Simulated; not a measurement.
Geometry (Å), basis def2-TZVP:
```xyz
2

Sb     0.00000     0.00000    -0.03313
H      0.00000     0.00000     1.68939
```

Output of a run of the program:

```
WARN dft: RAYON_NUM_THREADS=1 ignored (pool sized by the plan → 1); use --threads N
Functional definition: PBE
integrals: 0.01 GiB planned
427 factors; their error is unknown
mean field: 0.12 GiB planned
mean field evaluation 1: about -6552.1574 eV, gradient 7.4e0 eV
mean field evaluation 2: about -6552.0812 eV, gradient 8.9e0 eV
mean field evaluation 4: about -6552.6178 eV, gradient 3.2e-1 eV
mean field evaluation 8: about -6552.6126 eV, gradient 1.2e-2 eV
mean field -6552.61259371 eV, -240.8040712984 hartree, gradient 2.4e-5 eV, S^2 2.004326; 0 other end points of the search recorded, 0 dependent functions left out
the calculation of the forces begins
reference -6552.61262547 eV, -240.8040724658 hartree; 13, 11 occupied and 43, 45 virtual orbitals, 427 factors
relax step   1: F+E_penalty+E_count = -6552.61259371 eV  Δ(F+E_penalty+E_count) = +0.000e0 eV  max|allowed force component| = 1.399e-1 eV/Å  Δτ_max = 0.0000 Å  (25 SCF iters, accepted)
these checks for a lower state are left out or cut short: starts, cluster_reference, orbital_swaps, neighbouring_geometries, increment
integrals: 0.01 GiB planned
427 factors; their error is unknown
mean field: 0.12 GiB planned
mean field evaluation 16: about -6552.6186 eV, gradient 1.2e-3 eV
mean field -6552.61311891 eV, -240.8040905994 hartree, gradient 1.9e-5 eV, S^2 2.004438; 0 other end points of the search recorded, 0 dependent functions left out
the calculation of the forces begins
reference -6552.61315064 eV, -240.8040917653 hartree; 13, 11 occupied and 43, 45 virtual orbitals, 427 factors
relax step   2: F+E_penalty+E_count = -6552.61311891 eV  Δ(F+E_penalty+E_count) = -5.252e-4 eV  max|allowed force component| = 7.447e-2 eV/Å  Δτ_max = 0.0083 Å  (29 SCF iters, accepted)
these checks for a lower state are left out or cut short: starts, cluster_reference, orbital_swaps, neighbouring_geometries, increment
integrals: 0.01 GiB planned
427 factors; their error is unknown
mean field: 0.12 GiB planned
mean field -6552.61334062 eV, -240.8040987468 hartree, gradient 2.0e-5 eV, S^2 2.004396; 0 other end points of the search recorded, 0 dependent functions left out
the calculation of the forces begins
reference -6552.61337236 eV, -240.8040999133 hartree; 13, 11 occupied and 43, 45 virtual orbitals, 427 factors
relax step   3: F+E_penalty+E_count = -6552.61334062 eV  Δ(F+E_penalty+E_count) = -2.217e-4 eV  max|allowed force component| = 1.352e-3 eV/Å  Δτ_max = 0.0030 Å  (30 SCF iters, accepted)
integrals: 0.01 GiB planned
427 factors; their error is unknown
mean field: 0.12 GiB planned
mean field evaluation 32: about -6552.6133 eV, gradient 4.4e-5 eV
mean field -6552.61334062 eV, -240.8040987468 hartree, gradient 4.4e-5 eV, S^2 2.004396; 1 other end points of the search recorded, 0 dependent functions left out
the calculation of the forces begins
reference -6552.61337236 eV, -240.8040999133 hartree; 13, 11 occupied and 43, 45 virtual orbitals, 427 factors
Total energy: -6552.61337236 eV, -240.8040999133 hartree
Atom 0 at     0.000000     0.000000    -0.038451 Å, force     0.000000    -0.000000    -0.001352 eV/Å
Atom 1 at    -0.000000    -0.000000     1.694712 Å, force     0.000000     0.000000     0.001352 eV/Å
Dipole moment:     0.000000     0.000000    -0.059688 e Å
```

Task: Write an input that produces this run.

Result: This is not unique; one that fits is 
Input:
```yaml
crystal:
  periodic: [false, false, false]
  atoms:
    - {symbol: Sb, position_ang: [-0.00000000, -0.00000000, -0.03312522]}
    - {symbol: H, position_ang: [0.00000000, 0.00000000, 1.68938604]}
basis:
  gaussian:
    orbitals: def2-TZVP
hamiltonian:
  xc: {name: PBE}
magnetization: {spin_polarized: true, initial_magnetization: 2}
relax: {f_tol: 0.003, max_steps: 100}
```
